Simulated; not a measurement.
The numbers below are computed, except where a source is named.
Exchange energies: the exact (Fock) value of the Kohn-Sham orbitals and density-functional approximations, in hartree. Species: Tl2+ [Xe] 4f14 5d10 6s1; Li+ [He]. Level of theory: non-relativistic Kohn-Sham, r2SCAN, spin-polarised, spherical densities, point nucleus; meta-GGA in the generalised Kohn-Sham scheme (a radial shooting solver on a logarithmic mesh with Libxc functionals). Every spin shell is full or empty, so the densities are truly spherical. Functionals are evaluated on that one density, not self-consistently.

| functional | Tl2+ | Li+ |
|---|---|---|
| exact | -351.783 | -1.64718 |
| LDA | -338.43 | -1.4176 |
| B88 | -351.97 | -1.6426 |
| PBE | -350.53 | -1.6232 |
| RPBE | -350.95 | -1.6514 |
| PW91 | -351.89 | -1.6283 |
| OPTX | -358.48 | -1.6446 |
| WC | -349.56 | -1.5896 |
| SOGGA | -345.42 | -1.5473 |
| B86b | -351.74 | -1.6391 |
| TPSS | -350.24 | -1.6522 |
| revTPSS | -348.59 | -1.6516 |
| Tao-Mo | -348.82 | -1.6545 |
| MVS | -352.08 | -1.6531 |

Timing: of two timed runs behind this, the shorter took 0.11 s of wall time and the longer 0.42 s, on one thread of Arm Neoverse N1. The hosts were shared with other jobs.
